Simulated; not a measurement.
A set of 12 reactions (ligand exchange), with CCSD(T)/CBS values in kJ/mol:

| reaction | ΔE |
| --- | --- |
| `[CH3][InH][Cl]` + `CCO` → `CC[O][InH][CH3]` + HCl | 92.4 |
| `[SiH3]N[SiH2]S` + `CC[SeH]` → `CC[Se][SiH3]` + `N[SiH2]S` | -2.2 |
| `C=C1CC1[SiH3]` + `C[SiH](O)O` → `C[SiH](O)O[SiH3]` + `C=C1CC1` | -97.6 |
| `BC(B)O[SiH3]` + `BNCC=C` → `BN(B)CC=C` + `BCO[SiH3]` | -83.1 |
| `B/C=C/CF` + `[CH3][GeH]([NH2])[F]` → `B[NH][GeH]([CH3])[F]` + `C=CCF` | -111.4 |
| `F[SiH](F)[O][GeH3]` + `N[SiH2]S` → `N[SiH2][S][GeH3]` + `O[SiH](F)F` | -13.4 |
| `[SiH3][GeH2][SiH2][GeH2][SiH3]` + HCl → `[SiH3][GeH2][Cl]` + `[SiH3][GeH2][SiH3]` | -35.0 |
| `O[SiH2][SiH]([SiH3])S` + `NC(O)O` → `NC(O)O[SiH3]` + `O[SiH2][SiH2]S` | -74.4 |
| `BO[SiH](C)Br` + `[AsH3]` → `B[AsH2]` + `C[SiH](O)Br` | 111.9 |
| `[SiH]Cl` + H₂S → `[SiH]S` + HCl | 4.9 |
| `[F][Ga]([F])[Cl]` + CH₃NH₂ → `C[NH][Ga]([F])[F]` + HCl | 55.9 |
| `[SiH3][SiH2]CS` + H₂S → `[SiH3][SiH2]S` + CH₃SH | -59.9 |

Calculated with an electronic-structure code (gas phase, PBE0-D4/def2-TZVP geometries, no zero-point term in ΔE). CCSD(T)/CBS is the MP2 limit (def2-TZVPP, def2-QZVPP) plus CCSD(T) − MP2 in def2-TZVPP, frozen cores. Small cases extrapolate CCSD(T) itself. Functionals use def2-TZVPP. B3LYP here is the variant with VWN-RPA as its local correlation; programs differ in this. def2 core potentials past Kr. For As, Br, Ga, Ge, In, Se outer-core shells are correlated without core-valence functions, which leaves a few kJ/mol of doubt a bond. Scalar relativity is left out up to krypton. Each species was taken in one conformer, which may not be the lowest.

Give the mean, mean absolute and largest difference (level minus CCSD(T)/CBS, kJ/mol) for: PBE-D4, r2SCAN-D4, PBE0-D4, ωB97X-V, B2PLYP, r2SCAN, B3LYP, MP2/def2-TZVPP, SCS-MP2/def2-TZVPP, HF/def2-QZVPP, MP2/def2-QZVPP, HF/CBS(def2), MP2/CBS(def2), CCSD/CBS(def2). (Estimate.)

Computed: 
| level | mean | mean absolute | largest |
| --- | --- | --- | --- |
| PBE-D4 | 2.9 | 7.8 | 21.3 |
| r2SCAN-D4 | 1.0 | 4.1 | 9.5 |
| PBE0-D4 | 2.8 | 6.7 | 16.2 |
| ωB97X-V | 1.6 | 3.7 | -9.4 |
| B2PLYP | 0.0 | 4.9 | -15.5 |
| r2SCAN | 0.9 | 4.7 | 10.4 |
| B3LYP | 0.9 | 7.0 | -22.0 |
| MP2/def2-TZVPP | -1.0 | 1.8 | -5.8 |
| SCS-MP2/def2-TZVPP | -0.9 | 4.7 | -11.2 |
| HF/def2-QZVPP | 0.2 | 19.8 | -44.1 |
| MP2/def2-QZVPP | -1.4 | 1.8 | -6.1 |
| HF/CBS(def2) | 0.2 | 19.9 | -44.4 |
| MP2/CBS(def2) | -1.6 | 2.5 | -5.1 |
| CCSD/CBS(def2) | 0.1 | 2.5 | 5.1 |

The largest T1 diagnostic in the set is 0.016, for `[SiH]S` (customary mark 0.02).

CCSD(T)/CBS is a level of theory with its own doubt, and the functionals carry their triple-zeta basis error, so these figures describe this set and don't rank the functionals.

Wall-clock times of runs on species here (2 to 17 atoms): PBE-D4/def2-TZVPP single point (43 runs), 0.2 to 10 s each on 2 to 4 threads, plus one NVIDIA H100 GPU for 3 of the runs; wB97X-V/def2-TZVPP single point (43 runs), 0.45 to 20 s each on 2 to 4 threads, plus one NVIDIA H100 GPU for 3 of the runs; PBE0-D4/def2-TZVP relaxation (43 runs), 0.6 s to 3.9 min each on 2 to 4 threads, plus one NVIDIA H100 GPU for 3 of the runs; PBE0-D4/def2-TZVP vibrational analysis (34 runs), 1.5 s to 6.4 min each on 2 to 4 threads, plus one NVIDIA H100 GPU for one of the runs. They ran on various AMD EPYC, Arm Neoverse and Intel Xeon processors (where recorded). Some hosts and some GPUs were shared, and the program was a development build.
